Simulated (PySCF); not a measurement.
# Core-level binding energies of Cu(py)(SMe)

Compound: Cu(py)(SMe), C6H8CuNS (singlet state).
Bonds: Cu1–N2, Cu1–S13, N2–C3, N2–C7, C3–C4, C4–C5, C5–C6, C6–C7, S13–C14. Hydrogens: H8 on C3; H9 on C4; H10 on C5; H11 on C6; H12 on C7; H15, H16, H17 on C14.

Computed with PySCF 2.14.0, delta-SCF UKS SCAN, pcX-2 on the ionised atom (unc-x2c-TZVPall on a metal), pcseg-1 elsewhere, spin-free X2C. Each binding energy is the total energy of the core-ionised species, with the hole localised on one atom, minus that of the ground state; both are solved self-consistently, so orbital relaxation is included.

Problem. What binding energy does each computed site have?

Solution. 
```json
{"atom(s)": "S13", "environment": "sulfur bonded to C and Cu", "level": "S 1s", "binding energy (eV)": "2474.52", "2p1/2 (eV)": "–", "count": "1"}
{"atom(s)": "Cu1", "environment": "copper bonded to N and S", "level": "Cu 2p3/2", "binding energy (eV)": "937.35", "2p1/2 (eV)": "958.01", "count": "1"}
{"atom(s)": "C14", "environment": "carbon bonded to S and 3 H", "level": "C 1s", "binding energy (eV)": "289.99", "2p1/2 (eV)": "–", "count": "1"}
```

Problem. Give the binding energy of S 1s of S13 in hartree and in kJ/mol.

Solution. 2474.52 eV = 90.9369 Eh = 238755 kJ/mol.

The list is incomplete; no value stands for C 1s of C3, C4, C5, C6, C7 (hole states with ⟨S²⟩ of 1 or more are left out). The 2p values add to the ΔSCF energy of one spin-free hole a correction within the shell (spin–orbit coupling, ligand field). 2p1/2 minus 2p3/2 (ligand field included): Cu 20.66 eV. Satellites of the metal's 2p lines aren't described. No level of nitrogen is listed. Geometry: PBE0-D3(BJ)/def2-SVP; no solvent, vibrations or thermal averaging. Metal 2p energies of this one-determinant scheme are less reliable than its 1s energies.

The PySCF run behind this (17 atoms in its input) took 2.3 min of wall time on 2 threads of Intel Xeon Platinum 8259CL, with a peak memory of 1.1 GiB. The host was shared with other jobs.
